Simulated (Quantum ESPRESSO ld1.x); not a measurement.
Ba49+, 7 electrons, occupied as 2s2 2p5 (not the ground configuration).

Method: scalar-relativistic Kohn-Sham, LDA (Slater exchange, Gunnarsson-Lundqvist correlation), spin-unpolarised, spherical densities, point nucleus; computed with ld1.x of Quantum ESPRESSO 7.5.

Energy parts (eV):
part                     energy
total                  -71891.1
kinetic                 75089.4
electron-nucleus      -152173.9
Hartree                  6414.5
exchange-correlation    -1221.1

Orbitals (lengths in bohr, moments of r in powers of bohr):
| orbital | occ. | eigenvalue (eV) | <r> | <r^2> | <1/r> |
|---|---|---|---|---|---|
| 2s | 2 | -9751.17 | 0.1044 | 0.01280 | 14.75 |
| 2p | 5 | -9274.71 | 0.09007 | 0.009832 | 14.07 |

The highest occupied level is 2p at -9274.7 eV. The density falls to 0.001 e/bohr^3 at r = 0.40 bohr. Summed over all electrons, <r^2> = 0.07477 bohr^2, which gives a Langevin (diamagnetic) susceptibility term of -0.0592 x 10^-6 cm^3/mol.

Timing: the calculation behind this took 1.1 s on one thread (processor not recorded).
